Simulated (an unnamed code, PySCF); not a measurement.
Ga(Cl)2(OH)(NH3) (Cl2GaH4NO), SMILES N.[OH][Ga]([Cl])[Cl] (of its parts, which are bonded in the computed structure), neutral, multiplicity 1. Atoms are numbered in the order given.

```xyz
9

Ga    -0.1355     0.1753    -0.1659
Cl     1.9031     0.9476    -0.0248
Cl    -0.7711    -1.1126     1.4801
O     -1.3790     1.1737    -1.0089
H     -1.6934     1.9415    -0.5167
N      0.0265    -1.1746    -1.7272
H     -0.6219    -0.8652    -2.4566
H     -0.2297    -2.1188    -1.4300
H      0.9755    -1.1900    -2.1074
```
Charge 0, spin multiplicity 1.

The structure is a stationary point at B3LYP-D3(BJ)/def2-SVP. The structure was generated by enumeration; whether it is a known compound was not checked. The values are those of a single conformer.

Two levels are set side by side: PBE-D3(BJ)/def2-SVP (unnamed code) and B3LYP-D3(BJ)/def2-SVP (unnamed code). Each level has its own optimised geometry; the coordinates shown are those of the second. Frequencies come from the Hessian of PySCF at each geometry. Differences are taken from unrounded values.

| quantity | B3LYP-D3(BJ) | PBE-D3(BJ) | PBE-D3(BJ) minus B3LYP-D3(BJ) |
|---|---|---|---|
| mean bond length (Å) | 1.535 | 1.542 | 0.007 |
| bond Ga1–Cl2 (Å) | 2.185 | 2.189 | 0.004 |
| bond Ga1–Cl3 (Å) | 2.185 | 2.189 | 0.004 |
| bond Ga1–O4 (Å) | 1.804 | 1.816 | 0.012 |
| bond Ga1–N6 (Å) | 2.070 | 2.076 | 0.005 |
| bond O4–H5 (Å) | 0.965 | 0.973 | 0.009 |
| bond N6–H7 (Å) | 1.024 | 1.031 | 0.007 |
| bond N6–H8 (Å) | 1.022 | 1.029 | 0.007 |
| bond N6–H9 (Å) | 1.022 | 1.029 | 0.007 |
| highest harmonic wavenumber (cm⁻¹) | 3868 | 3758 | -110 |
| mean harmonic wavenumber (cm⁻¹) | 1140 | 1111 | -29 |
| zero-point energy (kcal/mol) | 34.22 | 33.34 | -0.87 |

GGA bonds tend to be longer and softer than those of functionals with exact exchange. Differences between two approximate levels are no errors against the true value.
